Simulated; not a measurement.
All-electron atom: Br I in [Ar] 3d10 4s2 4p5 (the NIST ground configuration).

Method: Dirac Kohn-Sham, PBEsol, spin-unpolarised, spherical densities, point nucleus; open shells fill j = l - 1/2 first; computed with a radial shooting solver on a logarithmic mesh with Libxc functionals.

Energy parts (eV):
part                       energy
total                  -70882.218
kinetic                 72678.253
electron-nucleus      -171257.021
Hartree                 30157.825
exchange-correlation    -2461.275

Orbitals (lengths in bohr, moments of r in powers of bohr):
orbital  occ.  eigenvalue (eV)     <r^2>  small-component weight
1s1/2       2        -13303.30  0.002463                1.61e-02
2s1/2       2        -1730.929   0.04235                3.18e-03
2p1/2       2        -1559.084   0.03254                3.17e-03
2p3/2       4        -1511.637   0.03399                3.10e-03
3s1/2       2        -237.4783    0.3504                7.66e-04
3p1/2       2        -177.7570    0.3642                7.14e-04
3p3/2       4        -170.9226    0.3779                6.94e-04
3d3/2       4         -67.2778    0.4296                5.73e-04
3d5/2       6         -66.1925    0.4356                5.68e-04
4s1/2       2         -20.0963     3.222                1.13e-04
4p1/2       2          -8.1684     5.057                7.53e-05
4p3/2       3          -7.6691     5.306                7.21e-05

The highest occupied level is 4p3/2 at -7.669 eV. For comparison, the ionisation energy in NIST's Atomic Spectra Database is 11.814 eV (measured). In exact Kohn-Sham theory the highest level is minus the ionisation energy, but local and semilocal functionals leave it too shallow, through self-interaction and a potential that decays too fast; potentials with the right tail come closer. The density falls to 0.001 e/bohr^3 at r = 4.15 bohr. Summed over all electrons, <r^2> = 40.04 bohr^2, which gives a Langevin (diamagnetic) susceptibility term of -31.7 x 10^-6 cm^3/mol.

Beside tabulated values, note that spin-unpolarised runs miss the spin-polarisation part of the exchange energy of open shells.

Cost: the calculation behind this needed 0.08 s on one thread (processor not recorded).
